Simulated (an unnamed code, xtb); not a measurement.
One start relaxed at several levels (xtb for GFN2-xTB, else the unnamed code in def2-TZVP; the unnamed code runs restricted): TiOF2, start shape: pyramidal, angles summing to 284°.

```xyz
4

Ti     0.2499     0.5533     0.5421
O     -0.1587     1.0957    -1.2960
F     -1.5036    -0.5600     0.7791
F      1.4124    -1.0890    -0.0252
```
Charge 0, spin multiplicity 1.

Bonds are judged by distance (1.2 times the sum of covalent radii, 1.32 for bridging hydrogen, 1.5 where pieces are held stiffly; atoms across a flat four-ring of two O, N, S or halogen bridges, and doubly bridged s-block atoms, are not joined).

| level | first stationary point | lowering from it (kcal/mol) | final structure | point group | F–Ti bonds (Å) | O–Ti bonds (Å) | lowest mode (cm⁻¹) | rough cost (core-s, shared machine) |
|---|---|---|---|---|---|---|---|---|
| GFN2-xTB | minimum | 0.0 | same bonds, pyramidal, angles summing to 337° | Cs | 1.722 | 1.597 | 131 | - |
| PBE | minimum | 0.0 | same bonds, pyramidal, angles summing to 353° | Cs | 1.802 | 1.618 | 85 | 70 |
| PBE0 | minimum | 0.0 | same bonds, nearly trigonal planar (Ti slightly out of plane) | Cs | 1.789 | 1.592 | 29 | 100 |
